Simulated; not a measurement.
A nudged elastic band was laid between two geometries of AlFH2O2 + H4Si (11 atoms, charge 0, multiplicity 1).

All numbers below come from RKS revPBE-D4/def2-SVP.

| Quantity | Value |
| --- | --- |
| movable images | 7 |
| climbing image | yes |
| spring | 5.0 eV/Å² |
| optimiser | quadratic models (default) |
| start path | through a guess of the saddle point |
| force threshold | 0.05 eV/Å |
| iteration limit | 60 |
| end points | relaxed |

First end point:

```xyz
11
Properties=species:S:1:pos:R:3
Al 0.033 -0.415 0.287
F -0.345 -1.363 1.628
O 1.692 -0.244 -0.134
H 1.938 0.072 -1.018
O -1.201 0.082 -0.815
H -2.125 -0.163 -0.652
Si 0.084 2.575 0.962
H 1.146 3.224 1.797
H 0.488 2.518 -0.474
H -1.244 3.252 1.126
H -0.084 1.179 1.546
```

Last end point:

```xyz
11
Properties=species:S:1:pos:R:3
Al -0.031 0.388 -0.170
F 0.181 -0.104 1.862
O 1.446 -0.205 -0.843
H 1.560 -1.078 -1.248
O -1.615 -0.215 -0.508
H -1.806 -1.046 -0.967
Si 0.071 2.681 0.700
H 0.251 2.405 2.221
H 1.268 3.535 0.378
H -1.170 3.534 0.668
H 0.227 0.823 2.163
```

What changes between the two ends?

Bonds broken: Si7–H11. Bonds formed: Al1–Si7, F2–H11. AlFH2O2 + H4Si becomes AlFH6O2Si.

What energy profile does the band end with?

The forces met the threshold. The highest image is number 5 of 0 to 8, 36.7 kcal/mol above the first end and 5.3 kcal/mol above the last; the last end lies 31.4 kcal/mol above the first. A structure lower than the first end lies on the path between it and the top, so the climb from that side starts below the end, which may itself be a saddle point or a shallow side well. A vibrational analysis at the climbing image gives one clearly imaginary mode, 433i cm⁻¹: a first-order saddle point. The orbitals stay closed-shell, which can raise the energy where a bond breaks towards radicals; this wasn't checked here.

```csv
image,path coordinate (Å),energy (kcal/mol),Si7–H11 (Å),Al1–Si7 (Å),F2–H11 (Å)
0,0.00,0.0,1.52,3.07,2.56
1,0.58,-0.1,1.52,3.06,2.59
2,1.17,0.1,1.52,3.13,2.47
3,1.75,2.7,1.52,3.11,2.15
4,2.34,17.9,1.63,2.82,1.64
5,2.93,36.7,2.06,2.58,1.08
6,4.00,32.2,2.48,2.46,0.96
7,5.07,31.7,2.36,2.47,0.98
8,6.12,31.4,2.37,2.45,0.98
```

What is the geometry of the highest image?


```xyz
11
Properties=species:S:1:pos:R:3
Al 0.112 0.091 0.042
F -0.009 -0.414 1.908
O 1.696 -0.391 -0.421
H 1.894 -0.661 -1.331
O -1.267 -0.330 -0.897
H -2.144 0.061 -0.767
Si 0.015 2.507 0.946
H 0.771 3.022 2.148
H 0.683 3.116 -0.266
H -1.389 3.050 1.017
H 0.019 0.666 1.876
```

The run took 88 s on 4 threads of AMD EPYC 9R45 96-Core Processor (Zen 5) (shared host), peak memory 0.17 GiB.
